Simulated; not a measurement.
Reaction (redistribution): `OB(Cl)C[SiH3]` + `C=C[SiH2]I` → `C=C[SiH2]B(O)Cl` + `[SiH3]CI`

Calculated with an electronic-structure code (gas phase, PBE0-D4/def2-TZVP geometries, no zero-point term in ΔE). CBS: MP2 limit from def2 TZ/QZ plus the TZ coupled-cluster correction, frozen cores. Functionals use def2-TZVPP. B3LYP here is the variant with VWN-RPA as its local correlation; programs differ in this. def2 core potentials past Kr. For I outer-core shells are correlated without core-valence functions, which leaves a few kJ/mol of doubt a bond. Each species was taken in one conformer, which may not be the lowest.

`OB(Cl)C[SiH3]`:

Z-matrix (Å, degrees):
```
C
Si 1 1.884
B 1 1.548 2 112.0
H 1 1.094 2 107.2 3 121.3
H 1 1.093 2 106.4 3 -122.0
H 2 1.487 1 110.3 3 -58.4
H 2 1.487 1 109.8 3 -178.2
H 2 1.486 1 110.4 3 61.8
Cl 3 1.784 1 120.4 2 -82.4
O 3 1.349 1 121.0 2 95.5
H 10 0.962 3 113.5 1 -177.6
```

`C=C[SiH2]I`:

Cartesian coordinates in Å:
```
C -0.774 0.902 -1.060
C -0.271 0.689 0.153
Si 0.421 -0.952 0.648
I 2.813 -0.739 1.138
H -1.187 1.863 -1.354
H -0.795 0.122 -1.816
H -0.264 1.506 0.872
H -0.207 -1.474 1.885
H 0.264 -1.916 -0.467
```

`C=C[SiH2]B(O)Cl`:

Cartesian coordinates in Å:
```
C 0.870 -1.832 0.191
C 1.410 -0.617 0.200
Si 0.473 0.963 -0.118
B -1.509 0.648 -0.425
O -2.491 1.184 0.324
Cl -2.038 -0.379 -1.762
H -0.182 -1.997 -0.023
H 1.460 -2.723 0.387
H 2.475 -0.534 0.412
H 1.056 1.681 -1.287
H 0.636 1.874 1.059
H -2.160 1.732 1.042
```

`[SiH3]CI`:

```xyz
8

Si    0.344    0.727   -0.521
C    -0.323   -0.833    0.282
I    -0.679   -0.481    2.364
H    -0.647    1.822   -0.378
H     0.583    0.465   -1.967
H     1.622    1.111    0.127
H     0.378   -1.664    0.232
H    -1.277   -1.147   -0.138
```

```tsv
level	ΔE (kJ/mol)	difference from CCSD(T)/CBS
PBE-D4	172.1	-7.2
r2SCAN-D4	186.0	6.7
PBE0-D4	182.9	3.6
ωB97X-V	181.3	2.0
B2PLYP	181.9	2.6
PBE	172.9	-6.4
PBE0	183.6	4.3
B3LYP	179.2	-0.1
HF/def2-TZVPP	198.3	19.0
MP2/def2-TZVPP	188.6	9.3
CCSD/def2-TZVPP	180.4	1.1
CCSD(T)/def2-TZVPP	176.7	-2.6
HF/def2-QZVPP	198.2	18.9
MP2/def2-QZVPP	190.0	10.7
SCS-MP2/def2-QZVPP	184.1	4.8
CCSD/CBS(def2)	183.0	3.7
CCSD(T)/CBS	179.3	0
```

Largest T1 diagnostic among the species: 0.013.

In def2-TZVPP, CCSD(T) changes the Hartree–Fock value by −21.6 kJ/mol (the triples alone add −3.7 kJ/mol) and MP2 changes it by −9.7 kJ/mol. From PBE to PBE0 (25 % exact exchange), in def2-TZVPP and without D4, ΔE moves by +10.7 kJ/mol.

CCSD(T)/CBS has its own doubt, a few kJ/mol and more with outer-core shells, so smaller differences from it don't rank the levels.

Wall-clock times of runs on species here (8 to 12 atoms): PBE-D4/def2-TZVPP single point (4 runs), 2.2 to 3.7 s each; PBE0-D4/def2-TZVPP single point (4 runs), 2.6 to 4.8 s each; wB97X-V/def2-TZVPP single point (4 runs), 7 to 12 s each; MP2/def2-QZVPP single point (4 runs), 17 to 45 s each; PBE0-D4/def2-TZVP vibrational analysis (3 runs), 89 s to 2.5 min each; CCSD(T)/def2-TZVPP single point (4 runs), 52 s to 6.2 min each. They ran on 2 to 4 threads of Arm Neoverse V1 or Intel Xeon at 2.6 GHz (where recorded). Some hosts were shared with other jobs. The program was a development build.
